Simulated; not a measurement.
Results of a calculation; reference values are marked as such.
Correlation energies from several functionals, in hartree. Species: Ba2+ [Xe]; Mg2+ [Ne]; As3+ [Ar] 3d10 4s2; Mn+ [Ar] 3d5 4s1; Rg [Rn] 5f14 6d10 7s1. Level of theory: non-relativistic Kohn-Sham, exchange-only B88, spin-polarised, spherical densities, point nucleus (a radial shooting solver on a logarithmic mesh with Libxc functionals). Every spin shell is full or empty, so the densities are truly spherical. Functionals are evaluated on that one density, not self-consistently.

[
 {"functional": "PW92", "Ba2+": "-5.2965", "Mg2+": "-0.81735", "As3+": "-2.8160", "Mn+": "-1.9959", "Rg": "-12.083"},
 {"functional": "VWN5", "Ba2+": "-5.3190", "Mg2+": "-0.82153", "As3+": "-2.8293", "Mn+": "-2.0060", "Rg": "-12.129"},
 {"functional": "PZ", "Ba2+": "-5.2972", "Mg2+": "-0.81437", "As3+": "-2.8129", "Mn+": "-1.9844", "Rg": "-12.100"},
 {"functional": "Wigner", "Ba2+": "-2.9007", "Mg2+": "-0.52797", "As3+": "-1.6099", "Mn+": "-1.1255", "Rg": "-6.0188"},
 {"functional": "Chachiyo", "Ba2+": "-5.2295", "Mg2+": "-0.80201", "As3+": "-2.7760", "Mn+": "-1.9574", "Rg": "-11.964"},
 {"functional": "PBE", "Ba2+": "-2.9750", "Mg2+": "-0.37330", "As3+": "-1.4755", "Mn+": "-1.0124", "Rg": "-7.3456"},
 {"functional": "PBEsol", "Ba2+": "-3.3607", "Mg2+": "-0.43965", "As3+": "-1.6912", "Mn+": "-1.1681", "Rg": "-8.1591"},
 {"functional": "LYP", "Ba2+": "-2.7931", "Mg2+": "-0.41154", "As3+": "-1.4964", "Mn+": "-1.0385", "Rg": "-6.1959"},
 {"functional": "P86", "Ba2+": "-3.3745", "Mg2+": "-0.41740", "As3+": "-1.6803", "Mn+": "-1.1476", "Rg": "-8.2080"},
 {"functional": "PW91", "Ba2+": "-3.2140", "Mg2+": "-0.41123", "As3+": "-1.6076", "Mn+": "-1.1064", "Rg": "-7.8450"},
 {"functional": "AM05", "Ba2+": "-4.9432", "Mg2+": "-0.73677", "As3+": "-2.5982", "Mn+": "-1.8312", "Rg": "-11.465"},
 {"functional": "TPSS", "Ba2+": "-2.9769", "Mg2+": "-0.37665", "As3+": "-1.4797", "Mn+": "-1.0135", "Rg": "-7.3389"},
 {"functional": "revTPSS", "Ba2+": "-3.0105", "Mg2+": "-0.38628", "As3+": "-1.5010", "Mn+": "-1.0316", "Rg": "-7.3894"},
 {"functional": "r2SCAN", "Ba2+": "-2.9839", "Mg2+": "-0.36755", "As3+": "-1.4993", "Mn+": "-1.0260", "Rg": "-7.3978"},
 {"functional": "Tao-Mo", "Ba2+": "-2.8781", "Mg2+": "-0.33713", "As3+": "-1.4113", "Mn+": "-0.95343", "Rg": "-7.2174"}
]

Timing: 5 timed runs behind this took 0.16 to 0.59 s of wall time each (median 0.29 s), on one thread (processor not recorded).
